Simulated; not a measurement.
Values are calculated unless marked as measured or tabulated.
Excited configurations of Am IV: one electron is placed in a higher orbital outside [Rn] 5f5. The ground configuration is [Rn] 5f6. Level of theory: Dirac Kohn-Sham, PBE, spin-unpolarised, spherical densities, finite nucleus; open shells fill j = l - 1/2 first; Fermi nuclear charge, rms radius 5.9048 fm (a radial shooting solver on a logarithmic mesh with Libxc functionals). Excitation = E - E(ground); binding = E(ion) - E, where the ion is the core of charge +4; n* = 4/sqrt(2 binding) in atomic units, and the quantum defect is n - n*.

outer orbital  excitation (eV)  binding (eV)     n*  eigenvalue (eV)
6d3/2                    7.498        29.634  2.710          -24.886
6f5/2                   23.419        13.713  3.984          -11.479
7s1/2                    8.849        28.283  2.774          -24.749
7p1/2                   13.964        23.168  3.065          -20.128
7d3/2                   22.306        14.826  3.832          -12.970
7f5/2                   28.105         9.027  4.911           -7.857

The Delta-SCF ionisation energy is 37.132 eV (NIST Atomic Spectra Database: 36.8 eV, semi-empirical). Self-interaction in the functional shifts the binding energies and quantum defects, so they are the method's values and not measured ones. Spin polarisation and multiplet splitting are left out, so open shells lie too high by an amount that depends on their filling.

Beside tabulated values, note that spin-unpolarised runs miss the spin-polarisation part of the exchange energy of open shells.

Time and hardware: 8 timed runs behind this needed 0.25 to 0.29 s of wall time each (median 0.27 s), on one thread (processor not recorded).
